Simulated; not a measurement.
Reaction (redistribution): `CC[Si](F)(F)Cl` + `[Cl][GeH2][NH][SiH](Cl)Cl` → `F[Si](F)(Cl)[NH][GeH2][Cl]` + `CC[SiH](Cl)Cl`

Calculated with an electronic-structure code (gas phase, PBE0-D4/def2-TZVP geometries, no zero-point term in ΔE). CBS: MP2 limit from def2 TZ/QZ plus the TZ coupled-cluster correction, frozen cores. DFT in def2-TZVPP. For Ge outer-core shells are correlated without core-valence functions, which leaves a few kJ/mol of doubt a bond. Scalar relativity is left out up to krypton. Each species was taken in one conformer, which may not be the lowest.

```json
{"level": "PBE-D4", "ΔE (kJ/mol)": "-1.5", "difference from CCSD(T)/CBS": "1.4"}
{"level": "r2SCAN-D4", "ΔE (kJ/mol)": "-2.4", "difference from CCSD(T)/CBS": "0.5"}
{"level": "PBE0-D4", "ΔE (kJ/mol)": "-2.9", "difference from CCSD(T)/CBS": "0.0"}
{"level": "ωB97M-V", "ΔE (kJ/mol)": "-2.7", "difference from CCSD(T)/CBS": "0.2"}
{"level": "B2PLYP", "ΔE (kJ/mol)": "-1.7", "difference from CCSD(T)/CBS": "1.2"}
{"level": "PBE", "ΔE (kJ/mol)": "-1.0", "difference from CCSD(T)/CBS": "1.9"}
{"level": "r2SCAN", "ΔE (kJ/mol)": "-2.2", "difference from CCSD(T)/CBS": "0.7"}
{"level": "MP2/def2-TZVPP", "ΔE (kJ/mol)": "-3.0", "difference from CCSD(T)/CBS": "-0.1"}
{"level": "MP2/def2-QZVPP", "ΔE (kJ/mol)": "-2.9", "difference from CCSD(T)/CBS": "0.0"}
{"level": "SCS-MP2/def2-QZVPP", "ΔE (kJ/mol)": "-2.8", "difference from CCSD(T)/CBS": "0.1"}
{"level": "CCSD(T)/CBS", "ΔE (kJ/mol)": "-2.9", "difference from CCSD(T)/CBS": "0"}
```

Largest T1 diagnostic among the species: 0.011.

CCSD(T)/CBS has its own doubt, a few kJ/mol and more with outer-core shells, so smaller differences from it don't rank the levels.

Wall times of runs on species here (10 to 11 atoms): PBE-D4/def2-TZVPP single point (4 runs), 2 to 11 s each on 2 to 4 threads, plus one NVIDIA H100 GPU for 2 of the runs; PBE0-D4/def2-TZVP vibrational analysis, 3.8 min on 4 threads. They ran on AMD EPYC 7R13 or Arm Neoverse V1 (where recorded). Some hosts and some GPUs were shared, so the times are rough. The program was a development build.
